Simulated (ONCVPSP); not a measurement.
**PBE ONCV dataset for tin (Sn), scalar-relativistic all-electron reference.**

```
Element                 : tin
Generator               : ONCVPSP 4.0.1
Type                    : optimised norm-conserving Vanderbilt (ONCV)
Functional              : PBE
Relativity              : scalar-relativistic
Frozen core             : [Kr]
Valence charge          : 14
Reference configuration : 4d10 5s2 5p1 (charge +1)
Partial waves           : 5s: rc 1.90 bohr, ncon 4, nbas 6, qcut 2.9 1/bohr, 2 projectors, debl 2.5 Ha; 5p: rc 1.90 bohr, ncon 4, nbas 7, qcut 4.2 1/bohr, 2 projectors, debl 1.5 Ha; 4d: rc 1.70 bohr, ncon 3, nbas 7, qcut 10 1/bohr, 1 projector
Local potential         : polynomial inside 1.35 bohr (lpopt 5, dvloc0 2 Ha)
Core correction         : Teter function, fcfact 5.5, rcfact 1.05
```

Q: Does the generator finish with these settings?

A: No. ONCVPSP 4.0.1 stopped with "test_data: must have ncon+3 <= nbas <= ncon+5, l= 0": the input breaks a rule of the program on the basis size: nbas must lie between ncon + 3 and ncon + 5.

Timing: the ONCVPSP run behind this lasted 0.01 s of wall time on one thread (processor not recorded).
